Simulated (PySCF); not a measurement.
Values are calculated unless marked as measured or tabulated.
# CH5O3Zn2

The system: CH5O3Zn2, a small molecule (built as: end group CH2); neutral, doublet. The structure, one conformer, was relaxed in the gas phase by PBE0-D3(BJ)/def2-SVP. No frequency run checks that it is a minimum.

SMILES: [CH2][Zn-]1[OH+][Zn-]([OH])[OH+]1

Coordinates in Å:
```
O1      1.406   -3.354   -0.551
Zn2     0.692   -1.725   -0.296
O3      1.347    0.084   -0.253
Zn4    -0.303    1.022    0.148
C5     -0.957    2.801    0.447
O6     -0.964   -0.806    0.084
H7      0.755   -4.060   -0.508
H8      2.237    0.413   -0.377
H9     -0.319    3.695    0.458
H10    -2.012    3.044    0.634
H11    -1.850   -1.142    0.225
```

EPR values by unrestricted PBE0, IGLO-III on C O, def2-TZVP-core on Zn, pcH-1 on H (-core: s and p functions uncontracted, three tight s functions added).

Predict g and the largest hyperfine couplings. Where does the spin sit?

g = 1.9984, 2.0023, 2.0030. The spin sits on C5 (111 %, bonded to 1 Zn + 2 H) by Mulliken populations.
```json
{"atom": "C5", "isotope": "13C", "isotropic (MHz)": "77.8", "dipolar, principal values (MHz)": "-72.0, -70.8, 142.7"}
{"atom": "H9", "isotope": "1H", "isotropic (MHz)": "-61.2", "dipolar, principal values (MHz)": "-36.0, 0.5, 35.5"}
{"atom": "H10", "isotope": "1H", "isotropic (MHz)": "-61.2", "dipolar, principal values (MHz)": "-36.0, 0.5, 35.5"}
{"atom": "Zn4", "isotope": "67Zn", "isotropic (MHz)": "-63.2", "dipolar, principal values (MHz)": "-5.6, -1.8, 7.4"}
{"atom": "O3", "isotope": "17O", "isotropic (MHz)": "2.4", "dipolar, principal values (MHz)": "-1.2, 0.5, 0.7"}
{"atom": "O6", "isotope": "17O", "isotropic (MHz)": "2.4", "dipolar, principal values (MHz)": "-1.2, 0.4, 0.7"}
```

How do the isotropic couplings move with BHandHLYP?

C5 77.8 to 102.4 MHz, H9 -61.2 to -62.2 MHz, H10 -61.2 to -62.2 MHz, Zn4 -63.2 to -64.8 MHz.

Hyperfine couplings lack scalar relativity, which matters from Cu on.

Time and hardware: of two timed runs behind this (inputs of 11 atoms), the shorter needed 8.7 min of wall time and the longer 9.5 min, on one thread of Arm Neoverse N1. The hosts were shared with other jobs, which can slow a run.
